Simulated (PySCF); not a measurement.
Level of theory: ωB97X-D3(BJ)/def2-TZVP // PBE0-D3(BJ)/def2-TZVP run with PySCF 2.14.0.

```python
import json, numpy as np
from pyscf import gto, dft
from fastk import lowrank_exchange
atoms = """
Si     1.644936     0.221994    -0.133940
C     -0.112805    -0.164321    -0.572934
C     -1.234982     0.605006     0.078708
C     -1.012504    -0.821946     0.443852
H      2.173835     1.356214    -0.940003
H      2.533720    -0.952577    -0.349288
H      1.692381     0.597974     1.306737
H     -0.293812    -0.456180    -1.603187
H     -0.978743     1.363782     0.809189
H     -2.095548     0.848331    -0.531876
H     -1.720374    -1.558132     0.083930
H     -0.604066    -1.039280     1.424130
"""
def scf(charge, spin, dm0=None):
    mol = gto.M(atom=atoms, basis='def2-tzvp', ecp={}, charge=charge, spin=spin, verbose=4, max_memory=5040)
    mf = dft.KS(mol, xc='wb97x-d3bj').density_fit(auxbasis="def2-universal-jkfit")
    mf.grids.level = 3
    mf.conv_tol = 1e-8
    mf.max_cycle = 60
    mf.kernel(dm0)
    if not mf.converged:
        mf = mf.newton().run(mf.mo_coeff, mf.mo_occ).undo_soscf()
    return mf
mf = scf(0, 0)
lowrank_exchange(mf)  # same exchange matrices as the stock routine, built faster for response steps
e, occ = np.ravel(mf.mo_energy), np.ravel(mf.mo_occ)
ev = 27.211386245988
occupied, empty = np.sort(e[occ > 0]) * ev, np.sort(e[occ == 0]) * ev
print("highest occupied levels (eV):", np.round(occupied[-6:], 3))
print("lowest empty levels (eV):", np.round(empty[:6], 3))
res = dict(converged=bool(mf.converged), energy=mf.e_tot, dispersion=float(mf.get_dispersion()) if mf.do_disp() else 0.0, nlc=bool(mf.do_nlc()), nao=mf.mol.nao, cycles=mf.cycles,
           occupied=occupied[-8:].tolist(), empty=empty[:8].tolist(), dipole=mf.dip_moment().tolist(), s2=float(mf.spin_square()[0]),
           mulliken=mf.mulliken_pop(verbose=3)[1].tolist(), meta_lowdin=mf.mulliken_meta(verbose=3)[1].tolist())
mf.grids = dft.gen_grid.Grids(mf.mol).set(level=1).build()  # coarser grid for the response steps
for singlet, n in ((True, 6), (False, 3)):
    td = mf.TDA(); td.singlet = singlet; td.nstates = n; td.conv_tol = 1e-4; td.kernel(); td.analyze(verbose=3)
    res["singlets" if singlet else "triplets"] = dict(e=(td.e * ev).tolist(), converged=np.ravel(td.converged).tolist(), f=td.oscillator_strength().tolist() if singlet else None)
dm = mf.make_rdm1()
res["vertical"] = []
for charge, spin in [(1, 1)]:
    ion = scf(charge, spin, np.array([dm / 2, dm / 2]) if dm.ndim == 2 else dm.sum(0))
    res["vertical"].append(dict(charge=charge, spin=spin, energy=ion.e_tot, converged=bool(ion.converged), s2=float(ion.spin_square()[0]), homo=float(np.ravel(ion.mo_energy)[np.ravel(ion.mo_occ) > 0].max() * ev)))
json.dump(res, open("result.json", "w"))
```

Output (fastk is a local helper that only speeds up exchange builds; the second block of atomic charges is the meta-Löwdin one):

```
nuclear repulsion = 161.808162334886
number of shells = 78
number of NR pGTOs = 265
number of NR cGTOs = 178
basis = def2-tzvp
ecp = {}

******** <class 'pyscf.df.df_jk.DFRKS'> ********
method = DFRKS
initial guess = minao
damping factor = 0
level_shift factor = 0
DIIS = <class 'pyscf.scf.diis.CDIIS'>
diis_start_cycle = 1
diis_space = 8
diis_damp = 0
SCF conv_tol = 1e-08
SCF conv_tol_grad = None
SCF max_cycles = 60
direct_scf = False
XC library pyscf.dft.libxc version 7.1.2
    S. Lehtola, C. Steigemann, M. J. T. Oliveira, and M. A. L. Marques,  SoftwareX 7, 1–5 (2018)
XC functionals = wb97x-d3bj
    N. Mardirossian and M. Head-Gordon,  Phys. Chem. Chem. Phys. 16, 9904–9924 (2014)
radial grids:
    Treutler-Ahlrichs [JCP 102, 346 (1995); DOI:10.1063/1.469408] (M4) radial grids

becke partition: Becke, JCP 88, 2547 (1988); DOI:10.1063/1.454033
grids dens level: 3
symmetrized grids: False
small_rho_cutoff = 0
Initial guess from minao.
tot grids = 140000
******** <class 'pyscf.df.df.DF'> ********
auxbasis = def2-universal-jkfit
Create RSH-DF object <pyscf.df.df.DF object at 0x12babf7c5990> for omega=0.3
******** <class 'pyscf.df.df.DF'> ********
auxbasis = auxmol.basis = def2-universal-jkfit
Calc dispersion correction with DFTD3.
Parameters: xc=wb97x, version=d3bj, atm=False
init E= -409.184876701154
  HOMO = -0.324537364082829  LUMO = 0.044992232934451  gap/eV = 10.05541
cycle= 1 E= -408.724005503101  delta_E= 0.461  |g|= 0.216  |ddm|= 2.36
  HOMO = -0.383497341400497  LUMO = 0.0983196473043939  gap/eV = 13.11091
cycle= 2 E= -408.737410199961  delta_E= -0.0134  |g|= 0.0901  |ddm|= 0.255
  HOMO = -0.401618796764685  LUMO = 0.100249817263609  gap/eV = 13.65654
cycle= 3 E= -408.739122094026  delta_E= -0.00171  |g|= 0.039  |ddm|= 0.0842
  HOMO = -0.394078006640508  LUMO = 0.102335543565076  gap/eV = 13.50810
cycle= 4 E= -408.739508837312  delta_E= -0.000387  |g|= 0.00702  |ddm|= 0.0391
  HOMO = -0.395221192408658  LUMO = 0.101845663372191  gap/eV = 13.52588
cycle= 5 E= -408.739520768222  delta_E= -1.19e-05  |g|= 0.00164  |ddm|= 0.00725
  HOMO = -0.395104258868432  LUMO = 0.101921922959506  gap/eV = 13.52477
cycle= 6 E= -408.739521787556  delta_E= -1.02e-06  |g|= 0.000474  |ddm|= 0.00263
  HOMO = -0.395078791183343  LUMO = 0.101920184882438  gap/eV = 13.52403
cycle= 7 E= -408.739521875793  delta_E= -8.82e-08  |g|= 0.000201  |ddm|= 0.000752
  HOMO = -0.395099221941406  LUMO = 0.101925954437192  gap/eV = 13.52474
cycle= 8 E= -408.73952189077  delta_E= -1.5e-08  |g|= 3.39e-05  |ddm|= 0.000315
  HOMO = -0.395096472457794  LUMO = 0.101924215512375  gap/eV = 13.52462
cycle= 9 E= -408.739521891548  delta_E= -7.78e-10  |g|= 6.11e-06  |ddm|= 0.000104
  HOMO = -0.395096792352511  LUMO = 0.101923883059532  gap/eV = 13.52462
Extra cycle  E= -408.73952189157  delta_E= -2.16e-11  |g|= 2.79e-06  |ddm|= 1.89e-05
converged SCF energy = -408.73952189157
highest occupied levels (eV): [-13.015 -12.44  -12.36  -11.749 -10.812 -10.751]
lowest empty levels (eV): [2.773 3.357 3.435 3.469 3.852 4.374]
Calc dispersion correction with DFTD3.
Parameters: xc=wb97x, version=d3bj, atm=False
Dipole moment(X, Y, Z, Debye): -0.90863, -0.19666, -0.21500
 ** Mulliken atomic charges  **
charge of    0Si =      0.21816
charge of    1C =     -0.21341
charge of    2C =     -0.21960
charge of    3C =     -0.21956
charge of    4H =     -0.04307
charge of    5H =     -0.04307
charge of    6H =     -0.04799
charge of    7H =      0.11067
charge of    8H =      0.11556
charge of    9H =      0.11337
charge of   10H =      0.11337
charge of   11H =      0.11557
 ** Mulliken atomic charges  **
charge of    0Si =      0.54402
charge of    1C =     -0.35302
charge of    2C =     -0.21700
charge of    3C =     -0.21700
charge of    4H =     -0.11258
charge of    5H =     -0.11258
charge of    6H =     -0.11464
charge of    7H =      0.12085
charge of    8H =      0.11279
charge of    9H =      0.11818
charge of   10H =      0.11818
charge of   11H =      0.11279
tot grids = 41728

******** <class 'pyscf.tdscf.rks.TDA'> for <class 'pyscf.df.df_jk.DFRKS'> ********
nstates = 6 singlet
deg_eia_thresh = 1.000e-03
wfnsym = None
conv_tol = 0.0001
eigh lindep = 1e-12
eigh level_shift = 0
eigh max_cycle = 100

Excitation energies (eV)
[8.55304002 8.68952524 8.93388869 8.95288249 9.04637815 9.18641648]

** Singlet excitation energies and oscillator strengths **
Excited State   1:      8.55304 eV    144.96 nm  f=0.0007
Excited State   2:      8.68953 eV    142.68 nm  f=0.0556
Excited State   3:      8.93389 eV    138.78 nm  f=0.0149
Excited State   4:      8.95288 eV    138.49 nm  f=0.0170
Excited State   5:      9.04638 eV    137.05 nm  f=0.0035
Excited State   6:      9.18642 eV    134.96 nm  f=0.0286

******** <class 'pyscf.tdscf.rks.TDA'> for <class 'pyscf.df.df_jk.DFRKS'> ********
nstates = 3 triplet
deg_eia_thresh = 1.000e-03
wfnsym = None
conv_tol = 0.0001
eigh lindep = 1e-12
eigh level_shift = 0
eigh max_cycle = 100

Excitation energies (eV)
[8.21586598 8.26625149 8.51698833]

** Triplet excitation energies and oscillator strengths **
Excited State   1:      8.21587 eV    150.91 nm  f=0.0000
Excited State   2:      8.26625 eV    149.99 nm  f=0.0000
Excited State   3:      8.51699 eV    145.57 nm  f=0.0000

nuclear repulsion = 161.808162334886
number of shells = 78
number of NR pGTOs = 265
number of NR cGTOs = 178
basis = def2-tzvp
ecp = {}

******** <class 'pyscf.df.df_jk.DFUKS'> ********
method = DFUKS
initial guess = minao
damping factor = 0
level_shift factor = 0
DIIS = <class 'pyscf.scf.diis.CDIIS'>
diis_start_cycle = 1
diis_space = 8
diis_damp = 0
SCF conv_tol = 1e-08
SCF conv_tol_grad = None
SCF max_cycles = 60
direct_scf = False
number electrons alpha = 20  beta = 19
XC library pyscf.dft.libxc version 7.1.2
    S. Lehtola, C. Steigemann, M. J. T. Oliveira, and M. A. L. Marques,  SoftwareX 7, 1–5 (2018)
XC functionals = wb97x-d3bj
    N. Mardirossian and M. Head-Gordon,  Phys. Chem. Chem. Phys. 16, 9904–9924 (2014)
radial grids:
    Treutler-Ahlrichs [JCP 102, 346 (1995); DOI:10.1063/1.469408] (M4) radial grids

becke partition: Becke, JCP 88, 2547 (1988); DOI:10.1063/1.454033
grids dens level: 3
symmetrized grids: False
small_rho_cutoff = 0
tot grids = 140000
******** <class 'pyscf.df.df.DF'> ********
auxbasis = def2-universal-jkfit
Create RSH-DF object <pyscf.df.df.DF object at 0x12babff10950> for omega=0.3
******** <class 'pyscf.df.df.DF'> ********
auxbasis = auxmol.basis = def2-universal-jkfit
Calc dispersion correction with DFTD3.
Parameters: xc=wb97x, version=d3bj, atm=False
init E= -408.73952189157
  alpha nocc = 20  HOMO = -0.395096499958996  LUMO = 0.101923964807946
  beta  nocc = 19  HOMO = -0.397351467150554  LUMO = -0.395096499958996

WARN: HOMO -0.395096499958996 >= LUMO -0.395096499958996

cycle= 1 E= -408.303755549944  delta_E= 0.436  |g|= 0.259  |ddm|= 0.439
  alpha nocc = 20  HOMO = -0.64521911091875  LUMO = -0.102993933492958
  beta  nocc = 19  HOMO = -0.637530479449049  LUMO = -0.475782088567101
  HOMO = -0.637530479449  LUMO = -0.475782088567  gap/eV = 4.40140
cycle= 2 E= -408.329271818056  delta_E= -0.0255  |g|= 0.205  |ddm|= 0.371
  alpha nocc = 20  HOMO = -0.632813497228214  LUMO = -0.0806577125611665
  beta  nocc = 19  HOMO = -0.622193689882634  LUMO = -0.398915287517148
  HOMO = -0.622193689883  LUMO = -0.398915287517  gap/eV = 6.07571
cycle= 3 E= -408.349593091662  delta_E= -0.0203  |g|= 0.0188  |ddm|= 0.136
  alpha nocc = 20  HOMO = -0.623098805436684  LUMO = -0.0742257684866958
  beta  nocc = 19  HOMO = -0.612677855285685  LUMO = -0.386569769079294
  HOMO = -0.612677855286  LUMO = -0.386569769079  gap/eV = 6.15271
cycle= 4 E= -408.349948369241  delta_E= -0.000355  |g|= 0.0101  |ddm|= 0.0398
  alpha nocc = 20  HOMO = -0.623532575028276  LUMO = -0.0745459300777631
  beta  nocc = 19  HOMO = -0.613259750318261  LUMO = -0.385017457246612
  HOMO = -0.613259750318  LUMO = -0.385017457247  gap/eV = 6.21079
cycle= 5 E= -408.350057216453  delta_E= -0.000109  |g|= 0.00536  |ddm|= 0.0136
  alpha nocc = 20  HOMO = -0.623064636972913  LUMO = -0.0743648055029237
  beta  nocc = 19  HOMO = -0.612960160345971  LUMO = -0.384468172648784
  HOMO = -0.612960160346  LUMO = -0.384468172649  gap/eV = 6.21758
cycle= 6 E= -408.350104757155  delta_E= -4.75e-05  |g|= 0.00244  |ddm|= 0.0069
  alpha nocc = 20  HOMO = -0.622811176811377  LUMO = -0.0743774630035041
  beta  nocc = 19  HOMO = -0.612948830592317  LUMO = -0.384307370776913
  HOMO = -0.612948830592  LUMO = -0.384307370777  gap/eV = 6.22165
cycle= 7 E= -408.350130274735  delta_E= -2.55e-05  |g|= 0.00143  |ddm|= 0.00547
  alpha nocc = 20  HOMO = -0.622496644691468  LUMO = -0.0743555682165998
  beta  nocc = 19  HOMO = -0.612892400000973  LUMO = -0.384219402373621
  HOMO = -0.612892400001  LUMO = -0.384219402374  gap/eV = 6.22251
cycle= 8 E= -408.350144909959  delta_E= -1.46e-05  |g|= 0.000743  |ddm|= 0.00512
  alpha nocc = 20  HOMO = -0.622215904154731  LUMO = -0.0743033460925802
  beta  nocc = 19  HOMO = -0.612854474393887  LUMO = -0.384188914217738
  HOMO = -0.612854474394  LUMO = -0.384188914218  gap/eV = 6.22231
cycle= 9 E= -408.350150730531  delta_E= -5.82e-06  |g|= 0.000294  |ddm|= 0.00426
  alpha nocc = 20  HOMO = -0.622082266916682  LUMO = -0.074269834819414
  beta  nocc = 19  HOMO = -0.612824471885156  LUMO = -0.384186107409199
  HOMO = -0.612824471885  LUMO = -0.384186107409  gap/eV = 6.22157
cycle= 10 E= -408.350151443636  delta_E= -7.13e-07  |g|= 8.5e-05  |ddm|= 0.00166
  alpha nocc = 20  HOMO = -0.622051830019225  LUMO = -0.0742599082308098
  beta  nocc = 19  HOMO = -0.612817153258104  LUMO = -0.38418055603179
  HOMO = -0.612817153258  LUMO = -0.384180556032  gap/eV = 6.22152
cycle= 11 E= -408.350151480764  delta_E= -3.71e-08  |g|= 2.98e-05  |ddm|= 0.000366
  alpha nocc = 20  HOMO = -0.622051488587821  LUMO = -0.0742631379672789
  beta  nocc = 19  HOMO = -0.612820466997689  LUMO = -0.384184603880659
  HOMO = -0.612820466998  LUMO = -0.384184603881  gap/eV = 6.22150
cycle= 12 E= -408.350151483739  delta_E= -2.98e-09  |g|= 1.47e-05  |ddm|= 8.62e-05
  alpha nocc = 20  HOMO = -0.622048357254565  LUMO = -0.0742613281160339
  beta  nocc = 19  HOMO = -0.612817434163374  LUMO = -0.384183023892206
  HOMO = -0.612817434163  LUMO = -0.384183023892  gap/eV = 6.22146
Extra cycle  E= -408.350151484316  delta_E= -5.77e-10  |g|= 9.38e-06  |ddm|= 2.61e-05
converged SCF energy = -408.350151484316  <S^2> = 0.75522872  2S+1 = 2.0052219
```

Cost: around 3 core-minutes (rough).
